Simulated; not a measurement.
Sm+, 61 electrons, occupied as [Kr] 4d10 4f7 5s1 5p6 6s1 (not the ground configuration).

All-electron calculation, non-relativistic Kohn-Sham, PBE, spin-polarised, spherical densities, point nucleus; open shells are filled with parallel spins first (spin-orbit coupling, left out, can overturn this in heavy ions); relativity is left out, which matters for an element this heavy. Program: a radial shooting solver on a logarithmic mesh with Libxc functionals.

Energy parts (eV):
total: -273107.46
kinetic: 273024.05
electron-nucleus: -647659.34
Hartree: 107706.88
exchange-correlation: -6179.06

Orbitals (lengths in bohr, moments of r in powers of bohr):
[
 {"orbital": "1s up", "occ.": "1", "eigenvalue (eV)": "-44048.28", "<r^4>": "1.619e-06"},
 {"orbital": "1s down", "occ.": "1", "eigenvalue (eV)": "-44048.19", "<r^4>": "1.619e-06"},
 {"orbital": "2s up", "occ.": "1", "eigenvalue (eV)": "-6959.309", "<r^4>": "0.0002755"},
 {"orbital": "2s down", "occ.": "1", "eigenvalue (eV)": "-6959.201", "<r^4>": "0.0002755"},
 {"orbital": "2p up", "occ.": "3", "eigenvalue (eV)": "-6609.049", "<r^4>": "0.0001762"},
 {"orbital": "2p down", "occ.": "3", "eigenvalue (eV)": "-6608.963", "<r^4>": "0.0001762"},
 {"orbital": "3s up", "occ.": "1", "eigenvalue (eV)": "-1519.880", "<r^4>": "0.01046"},
 {"orbital": "3s down", "occ.": "1", "eigenvalue (eV)": "-1517.258", "<r^4>": "0.01042"},
 {"orbital": "3p up", "occ.": "3", "eigenvalue (eV)": "-1365.325", "<r^4>": "0.009641"},
 {"orbital": "3p down", "occ.": "3", "eigenvalue (eV)": "-1362.924", "<r^4>": "0.009596"},
 {"orbital": "3d up", "occ.": "5", "eigenvalue (eV)": "-1077.371", "<r^4>": "0.007087"},
 {"orbital": "3d down", "occ.": "5", "eigenvalue (eV)": "-1075.621", "<r^4>": "0.007040"},
 {"orbital": "4s up", "occ.": "1", "eigenvalue (eV)": "-300.1349", "<r^4>": "0.2634"},
 {"orbital": "4s down", "occ.": "1", "eigenvalue (eV)": "-294.6132", "<r^4>": "0.2629"},
 {"orbital": "4p up", "occ.": "3", "eigenvalue (eV)": "-240.7700", "<r^4>": "0.3062"},
 {"orbital": "4p down", "occ.": "3", "eigenvalue (eV)": "-235.2294", "<r^4>": "0.3056"},
 {"orbital": "4d up", "occ.": "5", "eigenvalue (eV)": "-135.6333", "<r^4>": "0.4548"},
 {"orbital": "4d down", "occ.": "5", "eigenvalue (eV)": "-130.0383", "<r^4>": "0.4562"},
 {"orbital": "4f up", "occ.": "7", "eigenvalue (eV)": "-11.0577", "<r^4>": "5.315"},
 {"orbital": "4f down", "occ.": "0", "eigenvalue (eV)": "-5.9029", "<r^4>": "11.55"},
 {"orbital": "5s up", "occ.": "1", "eigenvalue (eV)": "-45.0190", "<r^4>": "9.512"},
 {"orbital": "5s down", "occ.": "0", "eigenvalue (eV)": "-41.1250", "<r^4>": "10.51"},
 {"orbital": "5p up", "occ.": "3", "eigenvalue (eV)": "-29.3934", "<r^4>": "16.52"},
 {"orbital": "5p down", "occ.": "3", "eigenvalue (eV)": "-26.1438", "<r^4>": "18.99"},
 {"orbital": "6s up", "occ.": "1", "eigenvalue (eV)": "-8.3596", "<r^4>": "503.0"}
]

The highest occupied level is 6s up at -8.360 eV. The configuration is held as typed, so some empty levels lie below it. Spin moment in Bohr magnetons: 9.

Run time: the run behind this took 0.3 s on one thread (processor not recorded).
